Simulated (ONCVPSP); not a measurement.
# What one change does to a pseudopotential (Po, ONCV)

```
Element                 : Po (Z = 84)
Generator               : ONCVPSP 4.0.1
Type                    : optimised norm-conserving Vanderbilt (ONCV)
Functional              : PBE
Relativity              : fully relativistic
Frozen core             : [Kr] 4d10 4f14
Valence charge          : 24
Reference configuration : 5s2 5p6 5d10 6s2 6p4
Partial waves           : 5s+6s: rc 1.30 bohr, ncon 4, nbas 7, qcut 10.5 1/bohr, 2 projectors; 5p+6p: rc 1.30 bohr, ncon 3, nbas 8, qcut 10 1/bohr, 2 projectors; 5d: rc 1.55 bohr, ncon 4, nbas 9, qcut 8.4 1/bohr, 2 projectors, debl 1.5 Ha; f scattering state at 0.2 Ha: rc 1.45 bohr, ncon 4, nbas 7, qcut 7.6 1/bohr, 2 projectors, debl 2.1 Ha
Local potential         : polynomial inside 1.05 bohr (lpopt 4, dvloc0 4 Ha)
Core correction         : Teter function fitted to the true core (icmod 2), fcfact 0.5
```

Open shells are filled in proportion to 2j + 1.

Change: scalar-relativistic.

Cutoffs: the cutoffs (Ha) at which the residual kinetic energy of the hardest occupied pseudo-wave falls to 1 and 0.1 mHa per electron; they do not see the model core or the augmentation charge, which bear on the density cutoff. Errors are all-electron minus pseudo energies relative to the spin-unpolarised reference configuration.

Question: What does the change do?

Answer: The potential gets neither clearly harder nor softer (40 Ha and 47 Ha → 40 Ha and 47 Ha); the bound ghost in f disappears; of the 4 tests that both files solve, the error grows in 4 and shrinks in 0 by more than 15 % and 0.3 meV (median size 0.8 → 18.0 meV).

```csv
quantity,base,changed
"cutoff, loose",40 Ha,40 Ha
"cutoff, tight",47 Ha,47 Ha
loose cutoff by channel,"s 40 Ha, p 37 Ha, d 28 Ha","s 40 Ha, p 36 Ha, d 28 Ha"
bound ghosts,f7/2,none
GHOST(+) flags under 300 eV,none,none
"error for 5s2 5p6 5d10 6s2 6p3, meV [ΔE 9.39 → 9.21 eV]",+0.5,-3.8
"error for 5s2 5p6 5d10 6s2 6p2, meV [ΔE 26.58 → 26.21 eV]",+1.1,-12
"error for 5s2 5p6 5d10 6s2 6p1, meV [ΔE 52.33 → 51.71 eV]",+1.3,-24
"error for 5s2 5p6 5d10 6s2 6p0, meV [ΔE 87.22 → 86.31 eV]",+0.1,-44
s: phases at 1.32 bohr within 0.05 rad from the reference energy up to (Ha; the scan ends near 5),to the end of the scan,to the end of the scan
"rms error of d²Exc/dni dnj with the model core, mHa",3.56,0.72
```

 A true bound ghost makes a file unfit for plane-wave use even where its test errors are small: the radial tests pick states by their node count and pass the ghost by.

The phases are scanned on a grid, which can step over a narrow ghost, so a range of agreement may be shorter than given.

Time and hardware: of two timed runs behind this, the shorter took 4.2 s of wall time and the longer 6.6 s, on one thread (processor not recorded).
